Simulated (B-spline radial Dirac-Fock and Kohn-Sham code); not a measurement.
In the model described below, an M2 (3p1/2) vacancy in mendelevium as Md⁺, configuration [Rn] 5f13 6d1 (not the ground configuration), lives for 0.039 fs, which corresponds to a natural width of 16.9 eV. Out of 1000 such holes, about 13 decay by emitting a photon, 870 by a Coster-Kronig transition that moves the hole within the M shell, and the rest by ordinary Auger emission. The strongest X-ray line is M2-N4 at 5899.1 eV, with 44 % of the radiative rate. The strongest electron group is M2-M4N7 (its energy is left out as unreliable), with 25 % of the non-radiative rate. The Coster-Kronig yields by final subshell (the deeper hole where both stay in the shell) are M3 0.102, M4 0.664, M5 0.105. Independent-particle models tend to overestimate Coster-Kronig rates.

Input of the calculation (task.json; shells as n, l, electrons):

```json
{"items": [{
  "Z": 101,
  "q": 1,
  "cfg": [[1, 0, 2], [2, 0, 2], [2, 1, 6], [3, 0, 2], [3, 1, 6], [3, 2, 10], [4, 0, 2], [4, 1, 6], [4, 2, 10], [4, 3, 14], [5, 0, 2], [5, 1, 6], [5, 2, 10], [5, 3, 13], [6, 0, 2], [6, 1, 6], [6, 2, 1]],
  "A": 258,
  "rrms": 5.8921,
  "do": ["binding", "quiet", "decay"],
  "holes": ["K", "L1", "L2", "L3", "M1", "M2", "M3", "M4", "M5", "N1", "N2", "N3", "N4", "N5", "N6", "N7"]
}]}
```

Launch: `python xray_run.py task.json out`

Model: independent-particle radiative and Coulomb Auger rates from relativistic LDA hole-state orbitals, with Dirac-Fock energies. Program: a radial B-spline solver.
